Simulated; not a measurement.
Results at the PBE0-D4/def2-TZVP geometry: HOMO energy (B3LYP/def2-TZVPP) -8.18 eV; size of the dipole moment (PBE/def2-TZVPP) 0.53 D; LUMO energy (PBE/def2-TZVPP) -1.86 eV.

Each molecule was computed in one conformer, which needn't be the lowest.

Problem. Which molecule gave them?
A. `CCOC(C)OC(C)=O`
B. `C=CC(=O)OCCCC`
C. `CCS(C)(=O)=O`
D. `CC(O)C(=O)OC(C(F)(F)F)C(F)(F)F`

Solution. D. The others give `C=CC(=O)OCCCC`: -7.74, 1.58, -2.28; `CCOC(C)OC(C)=O`: -7.48, 1.65, -0.77; `CCS(C)(=O)=O`: -8.09, 4.30, -0.02.

B3LYP here is the variant with VWN-RPA as its local correlation; programs differ in this.

Wall times of runs on species here: PBE0-D4/def2-TZVP relaxation (4 runs), 9 to 37 s each. They ran on one NVIDIA H100 GPU, with 2 to 11 threads of AMD EPYC 7R13 (where recorded). Some shared hosts and GPUs; development build.
